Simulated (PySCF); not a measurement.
## Distorted geometries of Yb(NCS)3

Yb(NCS)3 (singlet in the valence; each metal's 4f electrons, 13 of them, lie in its core potential, out of spins and levels). PySCF 2.14.0, RKS PBE0, Yb lcecp-1-SVP with ECP59, N def2-SVP, C def2-SVP, S def2-SVP; non-relativistic Hamiltonian with scalar-relativistic core potentials where named; density fitting; no spin-orbit coupling. Relaxed geometry:

```xyz
10

Yb    0.0000    0.0000    0.0000
N     2.1337    0.0000    0.0000
C     3.3387    0.0000    0.0000
S     4.9146    0.0000    0.0000
N    -1.0669    1.8479    0.0000
C    -1.6693    2.8914    0.0000
S    -2.4573    4.2562    0.0000
N    -1.0669   -1.8478    0.0000
C    -1.6694   -2.8914    0.0000
S    -2.4573   -4.2562    0.0000
```

Order these distorted geometries by energy above the relaxed one, lowest first.
A.
```xyz
10

Yb   -0.0516    0.0466    0.0974
N     1.9987    0.1436    0.0676
C     3.3512    0.0127   -0.0006
S     5.2192   -0.0685   -0.0516
N    -0.8783    1.8398   -0.2716
C    -1.6325    2.8203    0.0695
S    -2.7079    4.4434    0.1404
N    -1.0360   -1.8555   -0.0424
C    -1.5549   -2.8974   -0.0966
S    -2.7078   -4.4850    0.0878
```
B.
```xyz
10

Yb    0.1102    0.1082    0.0138
N     2.1318   -0.0666   -0.0102
C     3.3141   -0.0050   -0.1063
S     4.8003   -0.0595    0.0894
N    -1.1688    1.8072    0.0476
C    -1.6767    2.9016    0.0528
S    -2.5203    4.1919   -0.0270
N    -1.0233   -1.7700   -0.0420
C    -1.6294   -2.8182    0.0048
S    -2.3380   -4.2896   -0.0230
```
C.
```xyz
10

Yb    0.0282   -0.0484   -0.0195
N     2.1401    0.0598   -0.0199
C     3.3180    0.0482    0.0003
S     4.8971    0.0521    0.0380
N    -1.0691    1.8388    0.0502
C    -1.6642    2.8917   -0.0112
S    -2.4519    4.2192   -0.0143
N    -1.0936   -1.8549    0.0184
C    -1.6666   -2.8860   -0.0064
S    -2.4380   -4.3205   -0.0356
```

C (0.20 eV), B (0.65 eV), A (6.64 eV).

Which forces (eV/Å) act in the one that lies 0.65 eV up?


```
Yb  -2.57 -1.04  0.02
N   -0.87  0.33 -0.69
C   -1.69 -0.35  0.71
S    4.61  0.09 -0.06
N    0.69  0.46  0.19
C    0.06 -1.73 -0.25
S   -0.66  1.69  0.06
N   -0.38 -0.42  0.27
C    0.04 -1.04 -0.40
S    0.77  2.01  0.16
```
Forces carry noise of the integration grid, about 0.01 to 0.03 eV/Å.

An lcecp potential fixes the number of 4f electrons, so in runs with it no electron can move into or out of that shell.

Time and hardware: 4 timed runs behind this (inputs of 10 atoms) took 7.7 to 42 s of wall time each, on 4 threads of Arm Neoverse V2. The hosts were shared with other jobs.
